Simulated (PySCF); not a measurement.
Symmetry of computed structures. Computed with PBE0/pcSseg-1 in PySCF (dipole) on a GFN2-xTB geometry, gas phase. The symmetry is that of the one conformer found, every atom within 0.08 Å of its image; none is proved a minimum here.

**Question.** Point group, rotor type and polarity of `[CH3:1][C:2]([CH3:3])([CH3:4])[n:5]1[cH:6][c:7]([F:8])[n:9][n:10]1`?

**Answer.** Cs; near-prolate asymmetric top; symmetry number 1; 2 operations, which sort the 20 atoms into 15 sets; dipole 5.44 D, in the ab plane, which is the mirror; A, B, C = 2936, 864.2, 782.0 MHz; heavy atoms equivalent by symmetry: C1/C4.

**Question.** Point group, rotor type and polarity of `[CH3:1][C:2](=[O:3])[NH:4][C:5]1=[CH:6][CH2:7][CH:8]=[CH:9][CH2:10]1` with C1–C2–N4–C5 180°, C2–N4–C5–C6 180°, H–C1–C2–O3 0° (nearest H)?

**Answer.** Cs; near-prolate asymmetric top; symmetry number 1; 2 operations, which sort the 21 atoms into 18 sets; dipole 3.29 D, in the ab plane, which is the mirror; A, B, C = 3431, 771.8, 637.4 MHz.

**Question.** `[CH3:1][C:2](=[O:3])[c:4]1[cH:5][n:6][cH:7][cH:8][c:9]1[OH:10]` with C1–C2–C4–C5 0°, C8–C9–O10–H 180°, H–C1–C2–O3 0° (nearest H): symmetry, top, dipole?

**Answer.** Cs; asymmetric top; symmetry number 1; 2 operations, which sort the 17 atoms into 16 sets; dipole 1.25 D, in the ab plane, which is the mirror; heavy atoms equivalent by symmetry: none.

Timing: 3 timed runs behind this (PBE0/pcSseg-1 NMR shielding; inputs of 17 to 21 atoms) needed 44 s to 2.4 min of wall time each, on one thread of Arm Neoverse V1 (where recorded). Some hosts were shared with other jobs.
